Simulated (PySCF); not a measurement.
Cost of one run: shielding job, `Br[SiH]1CCC1`.

Method: GIAO PBE0/pcSseg-1 NMR shielding, non-relativistic, gas phase (PySCF 2.14.0, density-fitted response routines). Geometry: GFN2-xTB, MD frame at 625 fs, 300 K. Work: shieldings, ring-centre shieldings, density fitting. The command runs a driver script over a list of jobs; the input below is this job's line of settings and its coordinates in Å.

Command:
```bash
OMP_NUM_THREADS=1 python probes_run.py task.json out
```

Input:
```
{"job": {"kind": "nmr", "xc": "PBE0", "basis": "pcSseg-1", "pop": false}, "charge": 0, "multiplicity": 1}
Br     2.334300     1.392600     0.077000
Si     0.734600     0.321300     1.370600
C     -0.958500     0.495400     0.583100
C     -0.895500    -1.007200     0.143900
C      0.512100    -1.433900     0.671100
H      0.992800     0.561800     2.803600
H     -1.623600     0.684400     1.366500
H     -1.027600     1.228800    -0.244700
H     -0.803500    -1.056200    -0.953200
H     -1.816900    -1.546100     0.429500
H      1.238400    -1.804000    -0.073100
H      0.391400    -2.266400     1.337500
```

Hardware: an AMD EPYC 9R45 with one thread, no GPU (shared host). PySCF's memory limit was set to 1200 MB.

**Question.** How large is the basis?

**Answer.** 151 functions for 74 electrons, with 880 fitting functions; the fitted three-index integrals, 880 × 151 × 152/2 numbers of 8 bytes, come to 77 MiB.

**Question.** How long does the run take?

**Answer.** About 6.7 s. The SCF took 11 cycles.

**Question.** Estimate the peak memory.

**Answer.** About 0.77 GiB. Peak memory is the resident size of the whole Python process, interpreter and libraries included.

The SCF part of the output:
```
coarse grid: 46592 points
cycle   1  E = -2981.2828273009  dE = -8.276e-01  |g| = 7.757e-01  |ddm| = 3.195e+00
cycle   2  E = -2981.2646959541  dE =  1.813e-02  |g| = 5.718e-01  |ddm| = 8.923e-01
cycle   3  E = -2981.3270542722  dE = -6.236e-02  |g| = 1.851e-01  |ddm| = 6.818e-01
cycle   4  E = -2981.3361138416  dE = -9.060e-03  |g| = 2.607e-02  |ddm| = 1.943e-01
cycle   5  E = -2981.3362304929  dE = -1.167e-04  |g| = 8.585e-03  |ddm| = 3.329e-02
cycle   6  E = -2981.3362512789  dE = -2.079e-05  |g| = 1.535e-03  |ddm| = 1.159e-02
cycle   7  E = -2981.3362516449  dE = -3.660e-07  |g| = 4.142e-04  |ddm| = 1.988e-03
final grid: 96232 points
cycle   8  E = -2981.3362714445  dE = -3.279e-08  |g| = 4.809e-04  |ddm| = 1.643e-03
cycle   9  E = -2981.3362714411  dE =  3.347e-09  |g| = 5.355e-04  |ddm| = 9.948e-04
cycle  10  E = -2981.3362714728  dE = -3.164e-08  |g| = 3.246e-05  |ddm| = 4.974e-04
cycle  11  E = -2981.3362714731  dE = -2.888e-10  |g| = 7.592e-06  |ddm| = 4.047e-05
converged SCF energy = -2981.3362714731
```

On the final grid dE counts from the start density on that grid.

The host was shared with other jobs, so the times are rough.
